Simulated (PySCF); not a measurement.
C₂H₃NSe.
Cartesian coordinates in Å at the PBE0-D3(BJ)/def2-SVP level; atoms count from 1:
```xyz
7
C2H3NSe angstrom
N      1.5658   -1.6428   -0.4538
C      0.9289   -0.6815   -0.3509
C      0.1198    0.5116   -0.2006
Se    -1.7678    0.1349    0.1856
H      0.1152    1.0797   -1.1425
H      0.5381    1.1599    0.5820
H     -1.4833   -0.5306    1.4660
```

Level of theory: EOM-IP-CCSD/aug-cc-pVDZ in PySCF, restricted Hartree–Fock reference, frozen core, non-relativistic, gas phase, PBE0-D3(BJ)/def2-SVP geometry.

Hartree–Fock orbital energies give these Koopmans values (eV): HOMO 10.04, HOMO-1 12.15, HOMO-2 12.78, HOMO-3 13.78, HOMO-4 15.28, HOMO-5 15.51, HOMO-6 17.92, HOMO-7 19.50.

Problem. What vertical ionisation energies does EOM-IP-CCSD give?

Solution. 
```
leading hole (HF orbital)  Koopmans (eV)  EOM-IP-CCSD (eV)  change (eV)  one-hole share
                     HOMO          10.04              9.57        -0.47            0.96
                   HOMO-1          12.15             11.84        -0.31            0.96
                   HOMO-2          12.78             12.49        -0.29            0.95
                   HOMO-5          15.51             12.99        -2.52            0.93
                   HOMO-3          13.78             13.36        -0.42            0.94
                   HOMO-4          15.28             14.63        -0.65            0.94
                   HOMO-6          17.92             16.55        -1.37            0.94
                   HOMO-7          19.50             17.54        -1.96            0.93
```

Problem. Does the order of the lines follow the orbital energies?

Solution. No: the HOMO-5 hole (12.99 eV) falls below the HOMO-3 hole (13.36 eV); the HOMO-5 hole (12.99 eV) falls below the HOMO-4 hole (14.63 eV). The corrections run from -2.52 to -0.29 eV, with a mean of -1.00 eV over the 8 lines; no line lies above its Koopmans value.

Problem. At what kinetic energies would He I light (21.22 eV) eject these electrons?

Solution. 11.65 eV (HOMO), 9.38 eV (HOMO-1), 8.73 eV (HOMO-2), 8.23 eV (HOMO-5), 7.86 eV (HOMO-3), 6.59 eV (HOMO-4), 4.67 eV (HOMO-6), 3.68 eV (HOMO-7).

One root was sought for each valence orbital with −ε under 21 eV, eight at most, so deeper holes and satellites are missing; no vibrational structure.

One conformer stands for the species.

Run time: the PySCF run behind this (7 atoms in its input) took 2.9 min of wall time on one thread (processor not recorded).
